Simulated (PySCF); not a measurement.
# NaAt and its ions

PBE0; Na def2-SVP, At def2-SVP with ECP60; scalar-relativistic core potentials (PySCF 2.14). Neutral (UKS): singlet (closed shell), Re = 2.801 Å, ωe = 236 cm⁻¹, De = 2.98 eV, HOMO -5.57 eV, LUMO -1.81 eV.

NaAt⁺ (UKS): doublet (π ↑), Re = 3.215 Å, ωe = 125 cm⁻¹. The energies at the minima are -424.69609 hartree for NaAt and -424.41274 for NaAt⁺.

Problem. Work out the adiabatic ionisation energy, without and with harmonic zero-point energies (1 hartree = 27.2114 eV, 1 eV = 8065.5 cm⁻¹), and the change of the bond length.

Solution. At PBE0: 0.28335 hartree = 7.710 eV between the minima; the zero-point term (125.0 − 236.0)/2 cm⁻¹ = -0.007 eV makes it 7.703 eV. Re changes by +41.4 pm against the neutral. Minus the HOMO energy is 5.57 eV, -2.14 eV from the value between the minima; self-interaction puts the Kohn–Sham level too high, less so with exact exchange. The electron leaves a π orbital, and the ion is left as a loose complex of an ion and an atom.

Spin–orbit coupling is left out, which matters for elements this heavy, above all for dissociation energies. States were picked by a PBE0 search and need not be the measured ground states.
